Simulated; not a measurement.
Values are calculated unless marked as measured or tabulated.
Cm3+, configuration [Rn] 5f7 (the NIST ground configuration). Code: a radial shooting solver on a logarithmic mesh with Libxc functionals. Model: Dirac Kohn-Sham, LDA (Slater exchange, Perdew-Zunger correlation), spin-unpolarised, spherical densities, finite nucleus; open shells are shared between the two j in proportion to 2j + 1; Fermi nuclear charge, rms radius 5.8153 fm.

X-ray form factor f0, the Fourier transform of the density (f0(0) = 93):

sin(theta)/lambda (1/angstrom),f0 (electrons)
0.05,92.087
0.1,89.519
0.15,85.734
0.2,81.276
0.25,76.633
0.3,72.145
0.4,64.227
0.5,57.774
0.6,52.423
0.8,43.905
1,37.421
1.25,31.170
1.5,26.172
2,18.993

Timing: the run behind this took 0.19 s of wall time on one thread of Arm Neoverse V2. The host was shared with other jobs, which can slow a run.
